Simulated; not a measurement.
Values are calculated unless marked as measured or tabulated.
Cm13+, 83 electrons, occupied as [Hg] 5f1 6p2. Level of theory: Dirac Kohn-Sham, PBE, spin-unpolarised, spherical densities, finite nucleus; open shells fill j = l - 1/2 first; Fermi nuclear charge, rms radius 5.8153 fm (a radial shooting solver on a logarithmic mesh with Libxc functionals).

Unscreened Slater integrals over Kohn-Sham orbitals (cm^-1). Large and small components are both included. Empty in this configuration: 5f7/2.

integral          value
F0(5f5/2,5f5/2)  210470
F2(5f5/2,5f5/2)  109560
F4(5f5/2,5f5/2)   73677
F0(5f5/2,6p1/2)  175130
G2(5f5/2,6p1/2)   48941
F0(5f5/2,6s1/2)  181870
G3(5f5/2,6s1/2)   49591
F0(5f5/2,5d5/2)  227900
F2(5f5/2,5d5/2)  116820
F4(5f5/2,5d5/2)   78278
G1(5f5/2,5d5/2)  144230
G3(5f5/2,5d5/2)   90993
G5(5f5/2,5d5/2)   65688
F0(5f5/2,5f7/2)  209160
F2(5f5/2,5f7/2)  108910
F4(5f5/2,5f7/2)   73248
G2(5f5/2,5f7/2)  108730
G4(5f5/2,5f7/2)   73145
G6(5f5/2,5f7/2)   54559
F0(6p1/2,6p1/2)  157300
F0(6p1/2,6s1/2)  161490
G1(6p1/2,6s1/2)  112320
F0(6p1/2,5d5/2)  183390
G3(6p1/2,5d5/2)   26360
F0(6p1/2,5f7/2)  174500
G4(6p1/2,5f7/2)   39173
F0(6s1/2,6s1/2)  166190
F0(6s1/2,5d5/2)  191270
G2(6s1/2,5d5/2)   35148
F0(6s1/2,5f7/2)  181150
G3(6s1/2,5f7/2)   50704
F0(5d5/2,5d5/2)  251470
F2(5d5/2,5d5/2)  133810
F4(5d5/2,5d5/2)   91820
F0(5d5/2,5f7/2)  226160
F2(5d5/2,5f7/2)  115500
F4(5d5/2,5f7/2)   77245
G1(5d5/2,5f7/2)  142200
G3(5d5/2,5f7/2)   89644
G5(5d5/2,5f7/2)   64711
F0(5f7/2,5f7/2)  207880
F2(5f7/2,5f7/2)  108320
F4(5f7/2,5f7/2)   72868
F6(5f7/2,5f7/2)   54357

Timing: the run behind this took 0.17 s of wall time on one thread (processor not recorded).
